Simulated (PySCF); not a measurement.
**SMILES COC(C)(C)CCO, C6H14O2**

Cartesian coordinates in Å; atom numbers follow the order of the lines, from 1:
```xyz
22

C    -0.879    1.511   -1.559
O    -0.044    1.077   -0.515
C    -0.348   -0.172    0.117
C    -0.267   -1.341   -0.874
C    -1.741   -0.148    0.763
C     0.703   -0.315    1.238
C     2.160   -0.274    0.767
O     2.573    1.003    0.358
H    -1.899    1.705   -1.216
H    -0.907    0.800   -2.390
H    -0.444    2.446   -1.911
H     0.632   -1.271   -1.480
H    -0.251   -2.281   -0.330
H    -1.130   -1.347   -1.536
H    -1.848    0.739    1.384
H    -2.524   -0.146    0.009
H    -1.870   -1.029    1.385
H     0.560    0.506    1.943
H     0.527   -1.255    1.762
H     2.316   -1.004   -0.041
H     2.814   -0.550    1.599
H     1.854    1.367   -0.179
```

Theory: PySCF, GIAO B3LYP/pcSseg-1 magnetisability, rotational g tensor and spin-rotation constants, non-relativistic, gas phase. Geometry: GFN2-xTB.

Task: Give the nuclear spin-rotation constants along the inertial axes (H = +C I·J) beside the isotropic shieldings.

Result: Rotational constants 2.6082, 1.5653, 1.2760 GHz. A star marks the isotopologue with that one atom substituted, in its own axes.
| atom | isotope | Caa (kHz) | Cbb (kHz) | Ccc (kHz) | mean (kHz) | σ (ppm) |
| --- | --- | --- | --- | --- | --- | --- |
| H9 | 1H | -0.046 | -0.142 | -0.067 | -0.085 | 28.3 |
| H10 | 1H | -0.261 | -0.154 | 0.046 | -0.123 | 28.4 |
| H11 | 1H | -0.258 | 0.063 | -0.128 | -0.108 | 28.2 |
| H12 | 1H | -0.176 | -0.113 | -0.069 | -0.119 | 30.2 |
| H13 | 1H | -0.304 | 0.027 | -0.140 | -0.139 | 31.0 |
| H14 | 1H | 0.049 | -0.176 | -0.127 | -0.085 | 30.2 |
| H15 | 1H | -0.299 | -0.160 | 0.021 | -0.146 | 30.6 |
| H16 | 1H | 0.032 | -0.163 | -0.129 | -0.087 | 30.2 |
| H17 | 1H | -0.304 | 0.052 | -0.156 | -0.136 | 30.8 |
| H18 | 1H | -0.289 | -0.179 | 0.054 | -0.138 | 29.8 |
| H19 | 1H | -0.294 | 0.052 | -0.155 | -0.133 | 30.7 |
| H20 | 1H | -0.220 | -0.176 | 0.081 | -0.105 | 27.4 |
| H21 | 1H | 0.042 | -0.116 | -0.111 | -0.062 | 28.0 |
| H22 | 1H | -0.075 | -0.093 | -0.137 | -0.102 | 28.9 |
| C1 | 13C* | 0.446 | 0.325 | 0.276 | 0.349 | 129.9 |
| O2 | 17O* | -0.279 | -0.155 | -0.118 | -0.184 | 275.8 |
| C3 | 13C* | 0.721 | 0.292 | 0.351 | 0.455 | 99.9 |
| C4 | 13C* | 0.452 | 0.261 | 0.170 | 0.294 | 158.2 |
| C6 | 13C* | 0.496 | 0.317 | 0.268 | 0.360 | 130.5 |
| C7 | 13C* | 0.663 | 0.267 | 0.306 | 0.412 | 115.7 |
| O8 | 17O* | -0.156 | -0.167 | -0.123 | -0.149 | 289.8 |

For the geometry as given, no vibrational averaging.

Task: How do the rotational constants and the g tensor change when H9, H10, H11, H12, H13, H14, H15, H16, H17, H18, H19, H20, H21, H22 are replaced by deuterium?

Result: Constants 2.0639, 1.3070, 1.0763 GHz; g -0.0056, -0.0046, -0.0073, against -0.0066, -0.0055, -0.0085 before.

Timing: the PySCF run behind this (22 atoms in its input) took 48 s on one thread of Arm Neoverse V2, with a peak memory of 1 GiB. The host was shared, so the time is rough.
